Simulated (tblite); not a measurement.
Compound: C4H9FO2S.
Geometry (GFN2-xTB, Å), atoms numbered from 1 in this order:
```xyz
17
C4H9FO2S angstrom
C     -2.454    0.513   -0.322
C     -0.955    0.539   -0.065
F     -0.324    1.051   -1.191
C     -0.370   -0.826    0.223
S      1.321   -0.655    0.910
C      2.384   -0.236   -0.492
O      1.304    0.442    1.838
O      1.716   -1.944    1.404
H     -2.975    0.190    0.573
H     -2.797    1.508   -0.593
H     -2.682   -0.169   -1.138
H     -0.699    1.222    0.755
H     -0.940   -1.345    0.989
H     -0.301   -1.440   -0.671
H      2.375   -1.072   -1.178
H      2.013    0.667   -0.957
H      3.380   -0.079   -0.096
```

Level: GFN2-xTB in tblite, geometry and Hessian alike; calculated harmonic values, unscaled, isolated species. Against measured fundamentals such values can be off by several per cent, at times by over 20. One conformer, not necessarily the lowest.

Harmonic wavenumbers (cm⁻¹): 45.2, 79.0, 135.2, 144.6, 194.5, 212.8, 276.5, 291.9, 317.2, 408.4, 438.7, 451.6, 487.9, 663.6, 734.5, 802.2, 862.7, 867.3, 888.9, 946.9, 995.7, 1078.7, 1118.7, 1134.1, 1148.9, 1181.4, 1257.5, 1273.4, 1292.5, 1301.0, 1396.8, 1406.0, 1417.2, 1430.1, 1469.9, 1483.3, 2932.3, 3026.1, 3036.1, 3048.0, 3055.0, 3066.1, 3070.3, 3086.3, 3101.2.

A = 3104, B = 1127, C = 1018 MHz; mass 140.031 u (most abundant isotopes); point group C1, symmetry number 1.

Task: What is the zero-point energy?

Result: Half the sum of the wavenumbers: 28528 cm⁻¹ = 81.57 kcal/mol.

Task: Entropy at 298.15 K, 1 bar (ideal gas, RRHO, classical rotation)?

Result: Translation 40.75, rotation 28.89, vibration 28.33: S = 98.0 cal/(mol K).

Task: And Cp and H(298.15 K) − H(0)?

Result: Cp = 37.13 cal/(mol K), of which vibrations give 29.18 (their classical limit is 45 R = 89.4); H(298.15 K) − H(0) = 6.87 kcal/mol without the zero-point energy, 4.50 from vibrations.

Task: What must be added to the electronic energy to get the Gibbs energy at 298.15 K and 1 bar?

Result: ZPE + [H(298.15 K) − H(0)] − T·S = 81.57 + 6.87 − 29.21 = 59.23 kcal/mol.

Task: Blend soft modes into free rotors: weight 1/[1 + (100 cm⁻¹/ν̃)⁴] for the oscillator and the rest for a rotor with moment μB/(μ + B), μ = h/(8π²ν), B = 10⁻⁴⁴ kg m². What vibrational entropy results?

Result: 26.32 cal/(mol K) in place of 28.33, which changes −T·S at 298.15 K by +0.60 kcal/mol.

Task: Which modes carry the vibrational entropy at 298.15 K?

Result: 45.2 cm⁻¹: 5.02; 79.0 cm⁻¹: 3.92; 135.2 cm⁻¹: 2.87; 144.6 cm⁻¹: 2.74; 194.5 cm⁻¹: 2.18; 212.8 cm⁻¹: 2.02 cal/(mol K); the other 39 give 9.58 together.

Hindered rotation and anharmonicity are outside this model. Other conformers, if any are populated, would add a mixing term that is left out. The structure is chiral; the term R ln 2 for an equal mix with its mirror image is left out.
